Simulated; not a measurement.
Program: an electronic-structure code.

Input file:

```yaml
crystal:
  periodic: [false, false, false]
  atoms:
    - { symbol: C, position_ang: [-0.211324, -1.349727, 2.707101] }
    - { symbol: Al, position_ang: [0.004567, -0.541279, 0.992978] }
    - { symbol: Si, position_ang: [1.65492, -1.017805, -0.530025] }
    - { symbol: Al, position_ang: [1.187335, 0.32541, -2.330504] }
    - { symbol: Si, position_ang: [-0.719346, 1.55382, -1.935673] }
    - { symbol: Si, position_ang: [-1.392288, 1.097475, 0.173683] }
    - { symbol: H, position_ang: [0.231126, -2.336162, 2.769143] }
    - { symbol: H, position_ang: [0.262832, -0.749966, 3.475844] }
    - { symbol: H, position_ang: [-1.251149, -1.448206, 2.993616] }
    - { symbol: H, position_ang: [2.957084, -0.763696, 0.000254] }
    - { symbol: H, position_ang: [1.67024, -2.401331, -0.886082] }
    - { symbol: H, position_ang: [1.9803, 0.417023, -3.578653] }
    - { symbol: H, position_ang: [-0.526512, 2.959556, -2.094479] }
    - { symbol: H, position_ang: [-1.767025, 1.220979, -2.847365] }
    - { symbol: H, position_ang: [-1.334315, 2.290676, 0.956263] }
    - { symbol: H, position_ang: [-0.061324, -1.249727, 2.707101] }
magnetization:
  spin_polarized: true
basis:
  gaussian: { orbitals: STO-3G }
hamiltonian:
  xc: hf
neb:
  order_check: false
  images: 9
  f_tol: 0.05
  max_iterations: 8
  final_atoms:
    - { symbol: C, position_ang: [-0.65557287, -1.75315264, 2.57299328] }
    - { symbol: Al, position_ang: [-0.15663777, -0.51296234, 1.2179702] }
    - { symbol: Si, position_ang: [1.6964327, -0.8699766, -0.1609416] }
    - { symbol: Al, position_ang: [1.48623582, 0.2660411, -2.27579979] }
    - { symbol: Si, position_ang: [-0.53030818, 1.35736312, -1.86527162] }
    - { symbol: Si, position_ang: [-1.13519326, 1.34385821, 0.31942792] }
    - { symbol: H, position_ang: [-0.85104634, -2.73640978, 2.16108777] }
    - { symbol: H, position_ang: [0.13096662, -1.87998646, 3.30777263] }
    - { symbol: H, position_ang: [-1.54601463, -1.45540215, 3.11154493] }
    - { symbol: H, position_ang: [2.68099909, 1.14799169, -2.2640769] }
    - { symbol: H, position_ang: [2.83388168, -1.46841503, 0.49306816] }
    - { symbol: H, position_ang: [1.42015725, -0.80710552, -3.29776983] }
    - { symbol: H, position_ang: [-0.59817499, 2.72098279, -2.28697328] }
    - { symbol: H, position_ang: [-1.64269635, 0.750558, -2.52914721] }
    - { symbol: H, position_ang: [-0.61172477, 2.48569098, 0.99961803] }
    - { symbol: H, position_ang: [-2.54420399, 1.38832362, 0.5406973] }
  initial_path: idpp
```

Launched with:

```bash
$ dft run input.yaml --threads 1 --pin off --max-ram 2048MiB --backend cpu --events-out ev --progress --plain --runs-dir out
```

Problem. What happens when this is run, and what is wrong with the input?

Solution. The last atom was typed 0.18 Å from the first. The program accepted the input, but its numbers aren't properties of this system. The run was cut off at its time limit.

```
WARN: NEB end point (image 0): max|allowed force component| = 1.664e3 eV/Å (the criterion of neb.relax_end_points is 1.000e-2). That is over neb.f_tol: it is no minimum, so the barrier can be far off. Relax it first
NEB end point (image 10): max|allowed force component| = 1.937e-2 eV/Å (the criterion of neb.relax_end_points is 1.000e-2)
NEB iter   1: max|band force component| = 8.912e1 eV/Å  barrier→ = 0.0000 eV  barrier← = 242.6271 eV  Δτ_max = 0.2000 Å  (2357 SCF iters)
Error: SIGTERM received: run cancelled behind 1258 evaluations of the mean field
```

The run behind this (16 atoms in its input) was stopped at its time limit after 90 s of wall time on one thread of Intel Xeon Platinum 8375C (Ice Lake), with a peak memory of 0.26 GiB. The host was shared, and the program was a development build.
